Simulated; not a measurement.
# Ligand exchange: C2H8Si + Sb(CH3)2(SiH3) → C2H10Si2 + SbH(CH3)2

Gas-phase species: C2H8Si `CC[SiH3]`, singlet; Sb(CH3)2(SiH3), singlet; C2H10Si2 `[SiH3]CC[SiH3]`, singlet; SbH(CH3)2, singlet. The partners trade H for SiH3: C–H and Sb–SiH3 bonds give way to C–SiH3 and Sb–H.

Shapes, held fixed at every level: PBE0-D4/def2-TZVP. Flexible molecules stand in one conformer, not always the lowest. Programs: an electronic-structure code. Electronic energies: no zero-point or thermal term.

Problem. Estimate ΔE of this reaction.

Solution. The highest level, CCSD(T)/def2-TZVPP, gives ΔE = +38.6 kJ/mol; the levels span +34.4 to +43.4. The column of differences is taken from that level and isn't an error. No measured value is set beside it here. For atoms past krypton def2 sets carry core potentials with scalar relativity. Outer-core shells of Sb are correlated, in sets that cover them unevenly.

| level | kind | ΔE (kJ/mol) | less CCSD(T)/def2-TZVPP |
| --- | --- | --- | --- |
| HF/def2-TZVPP | Hartree–Fock | +34.4 | -4.2 |
| r2SCAN-D4/def2-TZVPP | meta-GGA | +43.4 | +4.8 |
| B3LYP-D4/def2-TZVPP | global hybrid | +42.9 | +4.3 |
| wB97X-V/def2-TZVPP | range-separated hybrid | +38.6 | 0.0 |
| B2PLYP/def2-TZVPP | double hybrid | +40.4 | +1.8 |
| CCSD/def2-TZVPP | coupled cluster or CI | +37.2 | -1.4 |
| CCSD(T)/def2-TZVPP | coupled cluster or CI | +38.6 | 0.0 |

Time and hardware: 23 timed runs behind this (inputs of 10 to 14 atoms) needed 3.3 s to 9.3 min of wall time each (median 7 s), on 2 to 4 threads of AMD EPYC 7B13 (where recorded). Some hosts were shared with other jobs. The program was a development build.
